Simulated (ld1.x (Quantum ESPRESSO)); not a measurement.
**Building the ultrasoft potential for Fm (PBE, fully relativistic).**

ld1.x (Quantum ESPRESSO) 7.5 input, shortened:

```
&input
   title='Fm', zed=100., rel=2, dft='PBE', iswitch=3,
   config='[Rn] 5f11 6d1 7s2 7p0', rel_dist='average'
 /
 &inputp
   pseudotype=3, tm=.true., lloc=-1, rcloc=1.00,
   nlcc=.true., rcore=0.75,
   which_augfun='PSQ', rmatch_augfun=0.90
 /
8
7S  1  0   2.00   0.00  2.50  3.45  0.0
7S  1  0   0.00   0.05  2.50  3.45  0.0
6P  2  1   6.00   0.00  2.05  2.15  0.0
7P  3  1   0.00   0.00  2.05  2.15  0.0
6D  3  2   1.00   0.00  2.20  2.50  0.0
6D  3  2   0.00   4.35  2.20  2.50  0.0
5F  4  3  11.00   0.00  1.10  1.30  0.0
5F  4  3   0.00  -0.35  1.10  1.30  0.0
 &test
   configts(1)='5f11 6p6 6d1 7s2 7p0'
 /
```

Open shells are filled in proportion to 2j + 1 (rel_dist='average').

**Question.** Does this generation succeed?

**Answer.** No. ld1.x (Quantum ESPRESSO) 7.5 stopped with "chargeps: negative rho": the spherical valence density built from the smooth waves and the augmentation charge turned negative at some radius.

Timing: the run behind this lasted 0.34 s of wall time on one thread (processor not recorded).
